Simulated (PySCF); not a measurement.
H4MgO2Si, SMILES [SiH3][O][Mg][OH]. Heavy atoms are numbered as in [Mg:1]([OH:2])[O:4][SiH3:5]. Hydrogens are named by the atom that carries them.

Geometry: r2SCAN-D4/def2-SVP. Other conformers were not sampled.

Calculation: CAM-B3LYP/def2-TZVPD in PySCF.

ESP charges are fitted to the potential on shells at 1.4 to 2.0 van der Waals radii. Atomic charges (e), one atom of each kind:

```csv
atom,ESP fit,IAO,meta-Löwdin
Mg1,(withheld),1.73,1.66
O2 (OH),-1.29,-1.24,-1.17
H on O2,(withheld),0.37,0.34
O4,-0.78,-1.22,-1.17
Si5 (SiH3),(withheld),0.91,0.77
H on Si5,-0.09,-0.18,-0.15
```

Question: Complete the blanks. (Estimate from the structure and the level; the computed values follow.)

Answer: 
- Mg1, ESP fit: 1.41
- H on O2, ESP fit: 0.54
- Si5 (SiH3), ESP fit: 0.38
